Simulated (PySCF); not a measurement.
Can point charges reproduce the dipole moment of In(OCMe2)Et3, `C[CH2][In]([CH2]C)([CH2]C)<-[O]=C(C)C`?

Coordinates (PBE0-D3(BJ)/def2-SVP, Å) and charges (e) from the PBE0/pcSseg-1 (def2-TZVP on In) density (PySCF):

```tsv
atom	x	y	z	Mulliken	ESP-fitted
In1	-0.270	0.139	-1.063	+0.7252	+0.4343
O2	-0.151	0.132	1.365	-0.4495	-0.4450
C3	0.369	-0.681	2.111	+0.1497	+0.7835
C4	0.261	-0.521	3.596	-0.2577	-0.6075
C5	1.105	-1.876	1.583	-0.3170	-0.6333
H6	-0.125	-1.448	4.050	+0.1476	+0.1713
H7	1.266	-0.357	4.018	+0.1539	+0.1743
H8	-0.390	0.326	3.844	+0.1565	+0.1728
H9	1.652	-1.611	0.667	+0.1958	+0.1666
H10	0.355	-2.636	1.307	+0.1762	+0.2121
H11	1.783	-2.314	2.327	+0.1385	+0.1635
C12	1.908	0.285	-1.375	-0.6014	-0.0292
C13	2.302	1.217	-2.517	-0.2803	-0.3116
H14	2.328	-0.722	-1.541	+0.1293	-0.0270
H15	2.345	0.648	-0.427	+0.1286	-0.0097
H16	3.397	1.305	-2.639	+0.1073	+0.0637
H17	1.905	0.872	-3.486	+0.1178	+0.0722
H18	1.915	2.237	-2.364	+0.1262	+0.0759
C19	-1.427	1.997	-1.127	-0.5900	-0.1305
C20	-0.786	3.129	-0.332	-0.2974	-0.1339
H21	-2.440	1.781	-0.748	+0.1322	+0.0212
H22	-1.557	2.288	-2.183	+0.1428	-0.0015
H23	-1.383	4.059	-0.358	+0.1060	+0.0259
H24	-0.657	2.857	0.728	+0.1167	+0.0164
H25	0.216	3.384	-0.716	+0.1184	+0.0306
C26	-1.263	-1.819	-1.216	-0.5861	-0.3704
C27	-2.428	-2.013	-0.253	-0.2924	-0.0394
H28	-0.511	-2.617	-1.092	+0.1276	+0.0420
H29	-1.618	-1.910	-2.258	+0.1407	+0.0780
H30	-2.918	-2.998	-0.362	+0.1087	+0.0204
H31	-2.118	-1.930	0.803	+0.0992	-0.0105
H32	-3.210	-1.250	-0.401	+0.1268	+0.0251
```

Question: Compute μ = Σ q r for each scheme (1 e·Å = 4.803 D) and compare with the dipole of the full density.

Answer: The full density gives (1.45, -2.50, 4.17) D, 5.08 D in size; dipole vectors point from the negative to the positive end.

| scheme | μx | μy | μz | size (D) | share of the full size (%) | angle to the full dipole (°) |
| --- | --- | --- | --- | --- | --- | --- |
| Mulliken | 2.18 | -3.14 | 4.44 | 5.86 | 115 | 7 |
| ESP-fitted | 1.42 | -2.47 | 4.17 | 5.05 | 99 | 0 |

Question: Which set comes closest?

Answer: Length of the difference vector: ESP-fitted 0.04 D, Mulliken 1.01 D. Closest: ESP-fitted. 

Question: With the origin at the mean of the coordinates, (-0.005, -0.002, -0.002) Å, which are the largest single terms, by size, of the ESP-fitted dipole along the direction of the full one?

Answer: C4 -9.60, C3 +8.20, C5 -7.73, H6 +3.30, H7 +3.22 D; all 32 atoms together +5.05 D. The single terms depend on the origin, their sum doesn't.

Question: Give the size of the full dipole in other units.

Answer: 5.08 D = 1.997 au = 1.057 e·Å = 16.93 × 10⁻³⁰ C·m.

The structure is a single PBE0-D3(BJ)/def2-SVP conformer in the gas phase; no vibrational or solvent corrections. Atoms past krypton carry effective core potentials; spin–orbit coupling is left out.

The PBE0/pcSseg-1 In:def2-TZVP NMR shielding run behind this (32 atoms in its input) needed 2.3 min of wall time on 2 threads of Intel Xeon Platinum 8259CL, with a peak memory of 2.5 GiB. The host was shared, so the time is rough.
